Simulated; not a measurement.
# Two structures, one formula

The two ends of one reaction step of C2H9ClSi, singlet (PBE0-D4/def2-TZVP).

A:

Si1  (-1.267, -0.159, 1.838)
Cl2  (-0.183, -1.893, 1.560)
H3  (-2.701, -0.539, 1.847)
H4  (-0.890, 0.381, 3.167)
C5  (-0.889, 1.047, 0.478)
H6  (1.333, -1.113, -1.032)
C7  (1.674, -0.547, -1.897)
H8  (-1.151, 0.628, -0.495)
H9  (-1.464, 1.965, 0.626)
H10  (0.172, 1.301, 0.469)
H11  (0.823, -0.304, -2.534)
H12  (2.152, 0.375, -1.565)
H13  (2.390, -1.142, -2.463)
(Å)

B:

```
atom    x (Å)    y (Å)    z (Å)
 Si1   0.3825   0.3779   0.6611
 Cl2  -1.4747  -2.8887  -0.2866
  H3   0.0521  -0.8316   1.4883
  H4   1.1073   1.3075   1.5715
  C5  -1.2101   1.1515   0.0678
  H6  -0.8578  -2.1503   0.5702
  C7   1.4845  -0.1457  -0.7527
  H8  -1.7697   0.4518  -0.5580
  H9  -1.8456   1.4394   0.9081
 H10  -1.0062   2.0474  -0.5240
 H11   0.9727  -0.8667  -1.3949
 H12   1.7619   0.7163  -1.3646
 H13   2.4031  -0.6089  -0.3861
```

Computed with an electronic-structure code (basis: def2-TZVPP); correlated methods freeze the cores. B3LYP uses VWN-RPA correlation.

Problem. Which structure is lower at CCSD(T), and by how much? (To be estimated.)

Solution. By the calculation: A, by 23.80 kcal/mol (electronic energy, against the other). By their contacts, A is a complex of CH₅ClSi ([CH3][SiH2][Cl]) + CH₄ and B is a complex of C₂H₈Si (C[SiH2]C) + HCl.

All methods give the same order:

```json
{"method": "SPW92", "E(B) − E(A) (kcal/mol)": "20.05"}
{"method": "PBE-D4", "E(B) − E(A) (kcal/mol)": "22.75"}
{"method": "BLYP-D4", "E(B) − E(A) (kcal/mol)": "23.71"}
{"method": "r2SCAN-D4", "E(B) − E(A) (kcal/mol)": "24.54"}
{"method": "B97M-V", "E(B) − E(A) (kcal/mol)": "24.76"}
{"method": "PBE0-D4", "E(B) − E(A) (kcal/mol)": "23.64"}
{"method": "B3LYP-D4", "E(B) − E(A) (kcal/mol)": "24.40"}
{"method": "r2SCAN0-D4", "E(B) − E(A) (kcal/mol)": "24.87"}
{"method": "BHLYP-D4", "E(B) − E(A) (kcal/mol)": "25.68"}
{"method": "CAM-B3LYP-D4", "E(B) − E(A) (kcal/mol)": "24.34"}
{"method": "wB97X-V", "E(B) − E(A) (kcal/mol)": "24.56"}
{"method": "wB97M-V", "E(B) − E(A) (kcal/mol)": "24.42"}
{"method": "B2PLYP", "E(B) − E(A) (kcal/mol)": "25.27"}
{"method": "PBE-QIDH", "E(B) − E(A) (kcal/mol)": "24.69"}
{"method": "RPA on PBE", "E(B) − E(A) (kcal/mol)": "23.64"}
{"method": "HF", "E(B) − E(A) (kcal/mol)": "28.99"}
{"method": "MP2", "E(B) − E(A) (kcal/mol)": "24.73"}
{"method": "CCSD", "E(B) − E(A) (kcal/mol)": "24.28"}
{"method": "CCSD(T)", "E(B) − E(A) (kcal/mol)": "23.80"}
```

The T1 diagnostic stays at or below 0.009.

Labels in which every atom is bracketed show which atoms are joined, not bond orders.

For scale, one of the runs: CCSD(T)/def2-TZVPP, 272 basis functions, launched by `dft run in.yaml --threads 8 --pin off --events-out ev --progress --plain --max-ram 19148MiB`. Hardware: 8 CPU threads of an Intel Xeon 6975P-C, shared host. Wall time 29 s; peak host memory 7.5 GiB.
